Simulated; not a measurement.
Results of a calculation; reference values are marked as such.
Coulomb parameter of the 4d shell of neutral rhodium in the model configuration [Kr] 4d8 5s1, as a second difference U = [E(n + 0.25) + E(n - 0.25) - 2 E(n)] / (0.25)^2 with all orbitals relaxed. "Bare": the charge of the atom changes with n. "Screened": the 5s shell takes up the change at fixed total charge, which measures U(4d,4d) + U(5s,5s) - 2 U(4d,5s). Code: a radial shooting solver on a logarithmic mesh with Libxc functionals. Model: scalar-relativistic Kohn-Sham, BLYP, spin-unpolarised, spherical densities, finite nucleus; Fermi nuclear charge, rms radius 4.4945 fm. Estimate both.

Answer. U(bare) = 9.496 eV, U(screened by 5s) = 1.575 eV, against the Slater integral F0(4d,4d) = 15.680 eV with frozen orbitals. The step up makes a negative ion, whose loosely bound charge lowers the bare value.

Run times: 5 timed runs behind this needed 0.08 to 0.09 s of wall time each (median 0.08 s), on one thread (processor not recorded).
